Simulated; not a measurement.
Species: the dubnium ion Db3+. Configuration: [Xe] 4f14 5d10 5f14 6p6 6d2 7d2 (not the ground configuration).

All-electron calculation, Dirac Kohn-Sham, XLYP, spin-unpolarised, spherical densities, finite nucleus; open shells are shared between the two j in proportion to 2j + 1; Fermi nuclear charge, rms radius 5.96 fm (estimated from 0.836 A^(1/3) + 0.57 fm). Program: a radial shooting solver on a logarithmic mesh with Libxc functionals.

Energy parts (eV):
| part | energy |
|---|---|
| total | -1080644.66 |
| kinetic | 1445252.93 |
| electron-nucleus | -2898043.37 |
| Hartree | 388978.31 |
| exchange-correlation | -16832.52 |

Orbitals (lengths in bohr, moments of r in powers of bohr; r(max) is where P^2 peaks; r(90%) holds 90 % of the orbital's charge):
orbital,occ.,eigenvalue (eV),<1/r>,r(90%),r(max),<r>,small-component weight
1s1/2,2,-161146.6,159.1,0.0208,0.006218,0.01106,1.75e-01
2s1/2,2,-31789.71,41.69,0.0729,0.03910,0.04547,4.24e-02
2p1/2,2,-30870.28,41.91,0.0621,0.02653,0.03592,4.29e-02
2p3/2,4,-23296.15,26.61,0.0783,0.03734,0.04809,3.39e-02
3s1/2,2,-8387.208,14.85,0.177,0.1115,0.1195,1.48e-02
3p1/2,2,-7948.936,14.82,0.169,0.1021,0.1111,1.49e-02
3p3/2,4,-6144.956,10.75,0.199,0.1232,0.1328,1.22e-02
3d3/2,4,-5457.349,10.65,0.177,0.09368,0.1136,1.21e-02
3d5/2,6,-5125.314,9.962,0.185,0.09902,0.1197,1.15e-02
4s1/2,2,-2334.081,6.358,0.368,0.2470,0.2570,5.65e-03
4p1/2,2,-2125.190,6.263,0.367,0.2417,0.2531,5.57e-03
4p3/2,4,-1624.923,4.873,0.423,0.2809,0.2937,4.54e-03
4d3/2,4,-1297.305,4.703,0.423,0.2671,0.2861,4.32e-03
4d5/2,6,-1211.380,4.459,0.438,0.2777,0.2974,4.09e-03
4f5/2,6,-779.8412,4.233,0.425,0.2295,0.2781,3.74e-03
4f7/2,8,-755.3060,4.142,0.433,0.2340,0.2834,3.65e-03
5s1/2,2,-595.8645,2.912,0.727,0.4976,0.5161,2.04e-03
5p1/2,2,-506.4376,2.804,0.750,0.5050,0.5283,1.94e-03
5p3/2,4,-371.0926,2.265,0.868,0.5814,0.6115,1.53e-03
5d3/2,4,-240.4261,2.052,0.953,0.6087,0.6586,1.30e-03
5d5/2,6,-220.6550,1.952,0.992,0.6317,0.6855,1.21e-03
5f5/2,6,-72.3240,1.516,1.33,0.7129,0.8624,7.74e-04
5f7/2,8,-68.8405,1.477,1.36,0.7274,0.8839,7.41e-04
6p1/2,2,-99.8947,1.142,1.69,1.083,1.185,4.63e-04
6p3/2,4,-74.8030,0.9246,2.00,1.277,1.405,3.32e-04
6d3/2,0.8,-40.8392,0.7114,2.61,1.559,1.790,2.00e-04
6d5/2,1.2,-38.5357,0.6774,2.72,1.631,1.871,1.83e-04
7d3/2,0.8,-15.7874,0.3081,5.84,3.916,4.140,4.89e-05
7d5/2,1.2,-15.2992,0.2996,6.00,4.038,4.259,4.70e-05

The highest occupied level is 7d5/2 at -15.299 eV. The electron density at the nucleus is 1.878e+07 e/bohr^3.

Time and hardware: the calculation behind this took 0.23 s of wall time on one thread (processor not recorded).
